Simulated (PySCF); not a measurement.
Geometry (Å), X unknown:
```tsv
atom	x	y	z
X1	0.00	0.00	0.00
N2	-0.02	-0.01	2.08
N3	-0.03	-0.02	3.19
N4	0.02	0.01	-2.08
N5	0.03	0.01	-3.19
C6	2.07	0.00	0.02
O7	3.21	0.00	0.03
C8	-2.06	-0.01	-0.02
O9	-3.21	-0.01	-0.03
C10	0.00	2.06	0.01
O11	-0.01	3.21	0.02
C12	0.01	-2.07	-0.01
O13	0.01	-3.21	-0.01
```

Total charge 0, multiplicity 1, PBE0-D3(BJ)/def2-SVP geometry.

GIAO shieldings of the other atoms, PBE0, x2c-TZVPall-2c with free s on X and pcSseg-1 elsewhere, two-component X2C with screened spin–orbit coupling, gas phase (PySCF).

| atoms | spin-free (ppm) | with spin–orbit (ppm) |
| --- | --- | --- |
| O7/O9/O11/O13 | -81.1 | -82.1 |
| N2/N4 | -79.9 | -54.4 |
| N3/N5 | -126.7 | -126.5 |
| C6/C8/C10/C12 | -26.6 | -21.0 |

The difference holds spin–orbit coupling.

Task: What is X, and roughly what is its own shielding with spin–orbit coupling?

Result: X is tungsten (W); σ = 7364 ppm at X1. The compound is SMILES N#[N]->[W](<-[C-]#[O+])(<-[C-]#[O+])(<-[C-]#[O+])(<-[C-]#[O+])<-[N]#N, C₄N₄O₄W.

Timing: of two timed runs behind this (inputs of 13 atoms), the shorter took 3.9 min of wall time and the longer 15 min, on one thread of Intel Xeon Platinum 8488C. The hosts were shared with other jobs.
